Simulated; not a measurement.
The gradient vanishes at this geometry of C2H7FSi (point group C1).

```xyz
11

Si     0.0163     0.7704    -0.0629
C      1.4702    -0.4116    -0.3582
F      1.6473    -1.2161     0.7811
C     -1.5233    -0.2049     0.3470
H     -0.1592     1.5628    -1.3043
H      0.3704     1.6865     1.0440
H      2.4085     0.1180    -0.5418
H      1.2903    -1.0763    -1.2079
H     -2.3656     0.4564     0.5566
H     -1.3510    -0.8266     1.2272
H     -1.8038    -0.8588    -0.4807
```
Charge 0, spin multiplicity 1.

**Question.** Minimum or saddle, according to frozen-core MP2/def2-TZVP, restricted?

**Answer.** Minimum. Vibrational wavenumbers (cm⁻¹): 89, 146, 182, 279, 491, 600, 640, 700, 775, 856, 894, 931 (the lowest ones). Another start of this set ends 2.81 eV lower at this level (C[SiH](C)F; Cs).
